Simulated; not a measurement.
Values are calculated unless marked as measured or tabulated.
Neutral cerium, 58 electrons, occupied as [Xe] 4f1 5d1 6s2. Level of theory: Dirac Kohn-Sham, LDA (Slater exchange, Perdew-Wang correlation), spin-unpolarised, spherical densities, finite nucleus; open shells fill j = l - 1/2 first; Fermi nuclear charge, rms radius 4.8771 fm (a radial shooting solver on a logarithmic mesh with Libxc functionals).

X-ray form factor f0, the Fourier transform of the density (f0(0) = 58):

sin(theta)/lambda (1/angstrom),f0 (electrons)
0.05,56.460
0.1,53.127
0.15,49.589
0.2,46.225
0.25,43.051
0.3,40.123
0.4,35.145
0.5,31.143
0.6,27.782
0.8,22.484
1,18.895
1.25,15.987
1.5,13.755
2,9.862

The calculation behind this took 0.21 s of wall time on one thread (processor not recorded).
